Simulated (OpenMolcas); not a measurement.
# Rn2+: effect of the active space

```
Program             : OpenMolcas 26.06
Method              : XMS-CASPT2 or its RAS form, IPEA 0.25 Eh, imaginary shift 0.1 Eh
Basis               : ANO-RCC-VTZP
Scalar Hamiltonian  : DKH2, point nucleus
Spin-orbit coupling : RASSI with atomic mean-field integrals over the reference wave functions, term energies averaged over their components
```

A. 4 electrons in 3 orbitals (6p); 2S+1 = 3 even, 3 roots; 2S+1 = 1 even, 6 roots; closed shells correlated: 5d 6s; CASPT2 step roughly 1.8 core-seconds
B. 6 electrons in 9 orbitals (RAS2 6s 6p; RAS3 6d, at most 2 electrons); 2S+1 = 3 even, 3 roots; 2S+1 = 1 even, 6 roots; 2S+1 = 3 odd, 3 roots; 2S+1 = 1 odd, 3 roots; closed shells correlated: 5d; CASPT2 step roughly 15 core-seconds

Energies in cm⁻¹ above 6s² 6p⁴ ³P₂.

```tsv
Level	A	B
6s² 6p⁴ ³P₂	0.0	0.0
6s² 6p⁴ ³P₀ [54 %]	11040	11680
6s² 6p⁴ ³P₁	27300	26750
6s² 6p⁴ ¹D₂	33700	33470
6s² 6p⁴ ¹S₀ [54 %]	67300	66940
```

Between A and B the level of the table that moves most is 6s² 6p⁴ ³P₀ [54 %], by 640 cm-1 (lowest in A, highest in B). Moves below CASPT2's spread within the term are not significant.

CASPT2 breaks the degeneracy within a term, and the mean is taken; among the terms shown or strongly mixed into the levels shown the widest spread is 1200 cm-1 (6s² 6p⁴ ¹D, A). Spin-orbit splittings of 6p shells tend to come out small when the coupling is added on scalar orbitals. With the s shell closed, the reference lacks s² → p² mixing (holds for A). The run also gave levels led by 6s² 6p³ 6d, which use shells meant for correlation; these and all levels above them are left out (holds for B). Only configurations of the active space appear. Levels that lie high or do not pair safely by name in every column are left out.

A share in square brackets marks a mixed level and gives the weight of the term that names it, the lowest over the columns.
